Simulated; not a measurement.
A nudged elastic band was laid between two geometries of C₂H₆AlNO (11 atoms, charge 0, multiplicity 1).

Theory: RKS LDA/6-31G* in the program.

```json
{
  "movable images": "5",
  "climbing image": "yes",
  "spring": "5.0 eV/Å²",
  "optimiser": "quadratic models (default)",
  "start path": "IDPP",
  "force threshold": "0.05 eV/Å",
  "iteration limit": "10",
  "end points": "relaxed"
}
```

Initial state:

```xyz
11
Properties=species:S:1:pos:R:3
C -0.926 -0.755 0.666
N 0.024 0.023 -0.108
Al 1.449 0.899 0.598
C -0.239 0.054 -1.456
O -1.181 -0.514 -1.981
H -0.652 -0.724 1.735
H -0.942 -1.805 0.319
H -1.950 -0.359 0.535
H 1.607 0.766 2.180
H 2.368 1.694 -0.434
H 0.507 0.663 -2.033
```

Final state:

```xyz
11
Properties=species:S:1:pos:R:3
C -0.857 -0.826 0.674
N 0.049 -0.002 -0.106
Al 0.907 1.464 0.535
C 0.215 -0.421 -1.403
O -0.337 -1.397 -1.881
H -0.498 -1.871 0.708
H -1.860 -0.846 0.210
H -0.934 -0.428 1.701
H 0.603 1.812 2.061
H 1.858 2.227 -0.493
H 0.920 0.230 -1.986
```

What changes between the two ends?

No bond is made or broken. The dihedral H8–C1–N2–Al3 goes from 121 to 0°. The two ends are copies of one structure, up to a mirror image or an exchange of like atoms.

Give the energies along the band, and the barrier.

The forces met the threshold. The highest image is number 3 of 0 to 6, 0.038 eV above the ends, which have the same energy within 2 meV. Another band between the same ends (5 images) ends at a top of the same energy, where a vibrational analysis finds 1 clearly imaginary mode.

```csv
image,path coordinate (Å),energy (eV),dihedral H8–C1–N2–Al3 (°)
0,0.00,0.000,121
1,0.61,0.012,100
2,1.21,0.032,79
3,1.82,0.038,58
4,2.38,0.030,38
5,2.95,0.011,19
6,3.51,0.000,0
```

What is the geometry of the highest image?


```xyz
11
Properties=species:S:1:pos:R:3:forces:R:3
C -0.869 -0.836 0.685 0.00 0.00 0.00
N 0.032 -0.007 -0.101 0.00 0.00 0.00
Al 1.016 1.364 0.572 0.00 0.00 0.00
C 0.109 -0.318 -1.440 0.00 -0.01 0.00
O -0.507 -1.212 -1.995 0.00 0.00 0.00
H -0.322 -1.397 1.465 0.00 0.00 0.00
H -1.350 -1.554 -0.005 0.00 0.00 0.00
H -1.648 -0.226 1.177 0.00 0.00 0.00
H 0.847 1.643 2.133 0.00 0.00 0.00
H 1.939 2.131 -0.479 0.00 0.00 0.00
H 0.818 0.355 -1.992 0.00 0.00 0.00
```

The run took 93 s on 1 thread of Arm Neoverse V1 (shared host), peak memory 0.13 GiB.
